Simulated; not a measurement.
Series: Si29H36 with surface Si-H replaced by Si-OH. Isolated molecules, 0 K electronic values unless said otherwise. Each species was relaxed from one start; no search for lower structures was made at this level. All members: neutral, multiplicity 1. Level: PBE0-D3(BJ)/def2-SVP // PBE-D3(BJ)/def2-SVP, beside PBE-D3(BJ)/def2-SVP at the same geometries.  Orbital energies are measured against the vacuum level.

| species | HOMO, PBE (eV) | HOMO, PBE0-D3(BJ) (eV) |
|---|---|---|
| Si29H36 nanodot | -6.21 | -7.17 |
| Si29H35(OH)1 nanodot, groups spread as far apart as possible | -6.02 | -7.04 |
| Si29H34(OH)2 nanodot, groups spread as far apart as possible | -5.98 | -7.01 |
| Si29H32(OH)4 nanodot, groups spread as far apart as possible | -5.95 | -6.99 |
| Si29H30(OH)6 nanodot, groups spread as far apart as possible | -5.70 | -6.80 |
| Si29H27(OH)9 nanodot, groups spread as far apart as possible | -5.52 | withheld |
| Si29H24(OH)12 nanodot, groups spread as far apart as possible | -5.50 | -6.62 |

Fit y = a + b·x, y being the HOMO at the first level, to the 6 complete rows by least squares, with x = the PBE value in eV. Give a, b and the rms residual, and predict the withheld value.

Means of the 6 rows: x̄ = -5.8933, ȳ = -6.9383 eV. Σ(x − x̄)² = 0.31913 and Σ(x − x̄)(y − ȳ) = 0.24733, so b = 0.775 and a = ȳ − b·x̄ = -2.371 eV. The rms residual is 0.010 eV. At x = -5.52 the line gives -6.65 eV. The run for Si29H27(OH)9 nanodot, groups spread as far apart as possible gave -6.63 eV, so the line is off by 0.02 eV, within twice the rms residual.

Codes: unnamed code.
